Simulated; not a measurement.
Spin states of [BClH]+, started from a rough xTB geometry. Each multiplicity (1, 3) was relaxed separately from this start (or a copy with other small noise):

```xyz
3

B     -0.1245    -0.0284     0.0139
Cl     1.4030     0.0849     0.0273
H     -1.2784    -0.0565    -0.0411
```

Charge 1. Energies are electronic, without zero-point terms. Only these multiplicities were tried. The multiplicity alone is fixed; the spatial state is the one that the search reached.

Problem. Which multiplicity is lowest with CAM-B3LYP/def2-TZVP (unrestricted), and by how much?

Solution. Singlet < triplet. The singlet lies lowest; the triplet follows 108.8 kcal/mol above it.

```tsv
state	ΔE (kcal/mol)	<S²>	point group	bonding	Hessian
singlet	0.0	0.00	C∞v	same bonds, linear	minimum
triplet	108.8	2.01	Cs	same bonds, bent, 89°	minimum
```

- singlet: distances B1–Cl2 1.585 Å, B1–H3 1.171 Å; angles at B1 180°.
- triplet: distances B1–Cl2 1.715 Å, B1–H3 1.275 Å; angles at B1 89°.
